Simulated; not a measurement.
Input (CCSD(T)/def2-TZVPP):

Input:
```yaml
crystal:
  periodic: [false, false, false]
  atoms:
    - {symbol: W, position_ang: [-0.00000000, -0.00000000, -0.02254460]}
    - {symbol: H, position_ang: [0.00000000, 0.00000000, 1.66830005]}
basis:
  gaussian:
    orbitals: def2-TZVPP
magnetization: {spin_polarized: true, initial_magnetization: 3}
correlation: {method: ccsd_t, electrons: outside_noble_gas}
```

Output:

```
Functional definition: HF
integrals: 0.06 GiB planned
441 factors; integrals over basis functions are off by at most 1.3e-3 eV
mean field: 0.11 GiB planned
mean field evaluation 1: about -1818.2863 eV, gradient 1.2e1 eV
mean field evaluation 2: about -1818.2870 eV, gradient 1.2e1 eV
mean field evaluation 4: about -1819.2898 eV, gradient 1.7e0 eV
mean field evaluation 8: about -1819.3637 eV, gradient 3.2e-1 eV
mean field evaluation 16: about -1819.3891 eV, gradient 6.0e-4 eV
mean field evaluation 32: about -1819.6588 eV, gradient 6.5e-3 eV
mean field evaluation 64: about -1819.2867 eV, gradient 1.7e0 eV
mean field evaluation 96: about -1819.3856 eV, gradient 4.9e-1 eV
mean field evaluation 128: about -1819.1086 eV, gradient 1.6e0 eV
mean field evaluation 160: about -1819.1624 eV, gradient 7.2e-5 eV
mean field evaluation 192: about -1819.3765 eV, gradient 2.0e-3 eV
mean field evaluation 224: about -1819.6150 eV, gradient 2.1e-1 eV
mean field evaluation 256: about -1818.7852 eV, gradient 3.8e0 eV
mean field evaluation 288: about -1819.1623 eV, gradient 1.1e-1 eV
mean field evaluation 320: about -1819.6513 eV, gradient 1.4e-1 eV
mean field evaluation 352: about -1819.5538 eV, gradient 5.1e-1 eV
mean field evaluation 384: about -1819.6588 eV, gradient 1.6e-3 eV
mean field evaluation 416: about -1819.6588 eV, gradient 8.0e-3 eV
mean field evaluation 448: about -1819.6579 eV, gradient 3.5e-2 eV
mean field evaluation 480: about -1819.5752 eV, gradient 4.8e-1 eV
mean field evaluation 512: about -1819.3811 eV, gradient 1.7e-2 eV
mean field evaluation 544: about -1818.7304 eV, gradient 2.6e0 eV
mean field evaluation 576: about -1819.6588 eV, gradient 2.4e-3 eV
mean field evaluation 608: about -1819.6588 eV, gradient 6.0e-3 eV
mean field evaluation 640: about -1819.6581 eV, gradient 3.3e-2 eV
mean field evaluation 672: about -1819.6367 eV, gradient 4.0e-1 eV
mean field evaluation 704: about -1819.6588 eV, gradient 1.2e-3 eV
mean field evaluation 736: about -1818.6186 eV, gradient 6.7e-1 eV
mean field evaluation 768: about -1815.9157 eV, gradient 1.3e1 eV
mean field evaluation 800: about -1818.2686 eV, gradient 8.0e-1 eV
mean field evaluation 832: about -1818.4760 eV, gradient 9.3e-1 eV
mean field evaluation 864: about -1818.3422 eV, gradient 6.2e-1 eV
mean field evaluation 896: about -1818.4606 eV, gradient 1.6e0 eV
mean field evaluation 928: about -1819.0566 eV, gradient 1.2e0 eV
mean field evaluation 960: about -1819.3542 eV, gradient 2.0e0 eV
mean field evaluation 992: about -1818.2467 eV, gradient 1.3e0 eV
mean field evaluation 1024: about -1813.5271 eV, gradient 1.3e1 eV
mean field evaluation 1056: about -1819.3765 eV, gradient 5.6e-6 eV
mean field -1819.65877924 eV, -66.8712267281 hartree, gradient 5.7e-6 eV, S^2 4.564448; 23 other end points of the search recorded, 0 dependent functions left out
determinant -1819.65877924 eV, -66.8712267281 hartree, with singles and doubles -1823.54208342 eV, -67.0139355246 hartree
determinant -1819.62062865 eV, -66.8698247196 hartree, with singles and doubles -1823.57522418 eV, -67.0151534249 hartree
determinant -1819.38908426 eV, -66.8613156202 hartree, with singles and doubles -1823.45044472 eV, -67.0105678644 hartree
determinant -1819.37646710 eV, -66.8608519483 hartree, with singles and doubles -1823.15095222 eV, -66.9995617180 hartree
determinant -1819.16237017 eV, -66.8529840313 hartree, with singles and doubles -1823.24491605 eV, -67.0030148249 hartree
determinant -1818.93804806 eV, -66.8447403455 hartree, with singles and doubles -1823.11986739 eV, -66.9984193717 hartree
determinant -1818.81166512 eV, -66.8400958582 hartree, with singles and doubles -1823.09908883 eV, -66.9976557735 hartree
determinant -1819.65877924 eV, -66.8712267281 hartree, with singles and doubles -1823.56693549 eV, -67.0148488212 hartree
determinant -1819.62062865 eV, -66.8698247196 hartree, with singles and doubles -1823.57960949 eV, -67.0153145823 hartree
determinant -1819.38908426 eV, -66.8613156202 hartree, with singles and doubles -1823.39561381 eV, -67.0085528657 hartree
determinant -1819.37646710 eV, -66.8608519483 hartree, with singles and doubles -1823.15979110 eV, -66.9998865408 hartree
determinant -1819.16237017 eV, -66.8529840313 hartree, with singles and doubles -1823.35218812 eV, -67.0069570010 hartree
determinant -1818.93804806 eV, -66.8447403455 hartree, with singles and doubles -1823.29875843 eV, -67.0049934960 hartree
determinant -1818.81166512 eV, -66.8400958582 hartree, with singles and doubles -1823.28845651 eV, -67.0046149076 hartree
4 core orbitals not correlated
reference -1819.16237017 eV, -66.8529840313 hartree; 5, 2 occupied and 61, 64 virtual orbitals, 441 factors
second order -3.27804429 eV of doubles, -0.00000000 eV of singles
coupled cluster: 0.18 GiB planned
cycle   1  -4.18981807 eV  change   -1.2e-7 eV  update   2.3e-6
coupled cluster: 0.18 GiB planned
perturbative correction -0.64019438 eV, -0.0235267097 hartree
WARN: the results are in doubt because among natural orbitals the method converges to other amplitudes
Total energy: -1823.99238263 eV, -67.0304837151 hartree
In doubt: among natural orbitals the method converges to other amplitudes
```

The spin state, a quartet, was set by rule and need not be the ground state of WH; other spins were not relaxed.

The program attaches cautions to this result: other amplitudes.

The reference determinant (-1819.162 eV) is a saddle point of the unrestricted Hartree-Fock energy, not the lowest solution (-1819.659 eV, <S^2> 4.56); of the candidates carried to CCSD(T), it gives the lowest energy. It is spin-contaminated: <S^2> is 4.76 against 3.75 for a pure state.
